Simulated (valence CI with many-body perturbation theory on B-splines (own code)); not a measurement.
## Hyperfine factors and g values of Lr LXIV

Calculated by configuration interaction combined with many-body perturbation theory (CI+MBPT): four valence electrons over a frozen Dirac-Fock core [Kr], a basis of 9 s, 9 p, 10 d, 8 f, 5 g, 3 h, 1 i functions for each j, with the one-electron correlation potential Σ1, the two-electron term Σ2, the three-electron term Σ3, Breit, model QED; selected CI, second order for the rest (own B-spline code, finite nucleus).

The last digits are not significant, and no measured levels were compared; by estimate large intervals hold to a few tenths of a per cent, small ones and those within an open d or f shell to about a per cent. The list stops below the first excitations out of the core. Only levels of the ground parity were solved; by the run's estimate the other parity begins above the list, which can be wrong where configurations are misplaced.

A/g_I is the dipole constant over the nuclear g factor μ/I (μ in nuclear magnetons, uniformly magnetised nucleus), B/Q the quadrupole constant per barn. Both hold the static response of the core; the bare values leave it out. Large factors of s and p1/2 electrons are usually good to 5 to 10 %; those of open d and f shells near neutrality can be off by tens of per cent, and small factors of p3/2, d and f electrons come from cancelling terms and can be off by a factor of two or in sign, in half-filled shells by more. B is blank for J = 1/2, where it vanishes, and for nearly pure S terms. Energies count from the lowest level. Levels with J = 0 are left out.

Levels are named by their leading jj configuration (3d3/2^4 stands for four electrons in 3d with j = 3/2), which in mixed levels can hold well under half, so a name can repeat and another be missing. Letters in brackets count levels of one name in rising energy.

```csv
Level,E (eV),g,A/g_I (MHz),A/g_I bare,B/Q (MHz/b),B/Q bare
(4d3/2^3 4d5/2) J=1,98.13,1.491,-15400,-11400,17100,16300
(4d3/2^3 4d5/2) J=4,105.97,1.047,63700,64200,-1680,-2720
(4d3/2^3 4d5/2) J=2,108.37,1.165,42800,44200,80000,77400
(4d3/2^3 4d5/2) J=3,110.11,1.085,57600,58400,62800,60500
(4d3/2^2 4d5/2^2) J=2 [a],201.30,1.352,5510,8260,33700,32600
(4d3/2^2 4d5/2^2) J=4 [a],204.02,1.128,49700,50800,-32800,-32400
(4d3/2^2 4d5/2^2) J=3 [a],204.97,1.195,36500,38100,12000,11500
(4d3/2^2 4d5/2^2) J=5,207.38,1.081,56500,57200,53100,51000
(4d3/2^2 4d5/2^2) J=6,209.58,1.061,60900,61500,69100,66300
(4d3/2^2 4d5/2^2) J=1,210.76,1.016,71400,71700,13900,13300
(4d3/2^2 4d5/2^2) J=3 [b],212.01,1.033,67400,67800,9340,8990
(4d3/2^2 4d5/2^2) J=4 [b],213.14,1.031,65400,65700,-8770,-8040
(4d3/2^2 4d5/2^2) J=2 [b],214.06,1.061,60600,61200,38000,36700
```

Cost: the run behind this took 90 s of wall time on one thread of Intel Xeon 6975P-C (Granite Rapids). The host was shared, so the time is rough.
